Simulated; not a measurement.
Species: Hs6+. Configuration: [Rn] 5f14 6d2. All-electron calculation, scalar-relativistic Kohn-Sham, PBE, spin-polarised, spherical densities, finite nucleus; open shells are filled with parallel spins first (spin-orbit coupling, left out, can overturn this in heavy ions); Fermi nuclear charge, rms radius 5.97 fm (estimated from 0.836 A^(1/3) + 0.57 fm). Program: a radial shooting solver on a logarithmic mesh with Libxc functionals.

Normalised radial functions P(r) = r R(r), r in bohr:

```
   r/bohr * 6d down (the largest magnitude, 0.914, reaches the edge; | marks zero)
0.0005414                             *
0.0007338                             *
0.0009944                             *
 0.001348                             *
 0.001827                             *
 0.002456                             *
 0.003328                             *
 0.004511                             *
 0.006113                             *
 0.008285                             *
  0.01123                             *
  0.01522                             |*
  0.02062                             |*
  0.02795                             | *
  0.03788                             |   *
  0.05134                             |     *
  0.06902                             |      *
  0.09354                             |    *
   0.1268                             *
   0.1718                      *      |
   0.2329                    *        |
   0.3156                             *
   0.4277                             |          *
   0.5796                             |           *
   0.7856                           * |
    1.065          *                  |
    1.431  *                          |
     1.94       *                     |
    2.629                  *          |
    3.563                          *  |
    4.829                             *
    6.545                             *
```

6d down (empty): eigenvalue -68.744 eV, 3 radial nodes at r = 0.124, 0.319, 0.761 bohr, <r> = 1.64 bohr, 90 % of the charge inside 2.37 bohr.

Cost: the run behind this took 0.48 s of wall time on one thread (processor not recorded).
